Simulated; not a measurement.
Reactions of AlH₄N, SMILES `[NH2][AlH2]`.

Calculated with an electronic-structure code (gas phase, PBE0-D4/def2-TZVP geometries, no zero-point term in ΔE). CCSD(T)/CBS is the MP2 limit (def2-TZVPP, def2-QZVPP) plus CCSD(T) − MP2 in def2-TZVPP, frozen cores. This one scheme is used for every species, atoms too. Functionals use def2-TZVPP. Open shells (•) are unrestricted, without spin–orbit coupling. Bonds to Ge are less sure, by a few kJ/mol each and by 10 to 20 or more in all where they break to atoms, as the def2 sets lack core-valence functions. Scalar relativity is left out up to krypton. One conformer a species, not always the lowest. Close contacts that the SMILES don't draw, and that count in the energies: Cl···Al 2.70 Å in `[NH2][AlH][CH2]Cl`.

```csv
reaction,CCSD(T)/CBS(def2) (kJ/mol)
`[NH2][AlH2]` + `OB([SiH3])O[SiH3]` → `[AlH2][B]([SiH3])O[SiH3]` + `NO`,515
`[NH2][AlH2]` + `O=C([SiH3])O[SiH3]` → `[NH2][AlH][C](=O)O[SiH3]` + SiH₄,-19
`[NH2][AlH2]` + `O[SiH]([SiH3])O[SiH3]` → `[AlH2][SiH]([SiH3])O[SiH3]` + `NO`,446
`[NH2][AlH2]` + `O[SiH](O)CF` → `O[SiH]([AlH2])CF` + `NO`,469
`[NH2][AlH2]` + `C[SiH](C)[GeH3]` → `C[SiH](C)[AlH][NH2]` + GeH₄,?
`[NH2][AlH2]` + `CSC(=O)CCl` → `[NH2][AlH][CH2]Cl` + `CSC=O`,?
`[NH2][AlH2]` + `C[Si]1(C)CC1` → `C[Si]1([AlH2])CC1` + CH₃NH₂,170
`[NH2][AlH2]` + H• → `[NH2][AlH]`• + H₂,-82
`[NH2][AlH2]` + `[CH3][Ge]([OH])([F])[F]` → `[CH3][Ge]([F])([F])[AlH2]` + `NO`,370
`[NH2][AlH2]` + `O[SiH2][AlH2]` → `[AlH2][O][SiH2][AlH2]` + NH₃,?
```

Q: Fill in the missing values. (An estimate is asked.)

A: The calculation gave: `[NH2][AlH2]` + `C[SiH](C)[GeH3]` → `C[SiH](C)[AlH][NH2]` + GeH₄: +22.6 kJ/mol; `[NH2][AlH2]` + `CSC(=O)CCl` → `[NH2][AlH][CH2]Cl` + `CSC=O`: -23.6 kJ/mol; `[NH2][AlH2]` + `O[SiH2][AlH2]` → `[AlH2][O][SiH2][AlH2]` + NH₃: -63.1 kJ/mol.

Largest T1 diagnostic: 0.016, for `O=C([SiH3])O[SiH3]`.

Wall-clock times of runs on species here (2 to 15 atoms): PBE0-D4/def2-TZVPP single point (27 runs), 0.05 to 10 s each on 2 to 4 threads, plus one NVIDIA H100 GPU for one of the runs; CCSD(T)/def2-TZVPP single point (27 runs), 0.1 s to 21 min each on 2 to 4 threads, plus one NVIDIA H100 GPU for 2 of the runs. They ran on various AMD EPYC, Arm Neoverse and Intel Xeon processors (where recorded). Some hosts and some GPUs were shared, and the program was a development build.
